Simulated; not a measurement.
FH$_{2}$O$_{2}$Y (`[OH][Y]([OH])[F]`). Total charge 0; spin multiplicity 1. Y: def2 effective core potential.

```xyz
6

O     0.092   -0.315   -1.803
Y     0.332   -0.291    0.202
O    -0.773    0.911    1.390
F     1.711   -1.499    1.039
H    -0.050   -0.298   -2.745
H    -1.313    1.492    1.917
```

**Question.** List the harmonic frequencies (cm⁻¹, unscaled) at PBE0-D4/def2-TZVP. (An estimate is asked.)

**Answer.** The program gave: 50, 138, 140, 236, 301, 436, 444, 564, 626, 628, 4002, 4003.

**Question.** Is this a minimum?

**Answer.** Yes, all 12 modes are real.

**Question.** Give the ideal-gas thermochemistry at 298.15 K and 1 bar (rigid rotor, harmonic oscillator; point group C2v, symmetry number 2).

**Answer.** Zero-point energy 69.2 kJ/mol; H(298) − E = 89.9 kJ/mol; entropy 345.0 J/(mol·K), of which translation 170.7, rotation 104.6, vibration 69.7; G(298) − E = -13.0 kJ/mol. Modes under 100 cm⁻¹ are hindered rotations or soft bends, so the harmonic entropy is rough.

**Question.** And at 400, 500, 600, 800 and 1000 K?

**Answer.** 
| T (K) | H − E (kJ/mol) | S (J/mol/K) | G − E (kJ/mol) |
| --- | --- | --- | --- |
| 400 | 100.1 | 374.4 | -49.7 |
| 500 | 110.7 | 398.1 | -88.3 |
| 600 | 121.6 | 418.0 | -129.2 |
| 800 | 144.0 | 450.2 | -216.1 |
| 1000 | 167.0 | 475.7 | -308.8 |

Wall-clock times of runs on this molecule (6 atoms): PBE0-D4/def2-TZVP relaxation, 22 s; PBE0-D4/def2-TZVP vibrational analysis, 37 s. They ran on 4 threads (processor not recorded). The program was a development build.
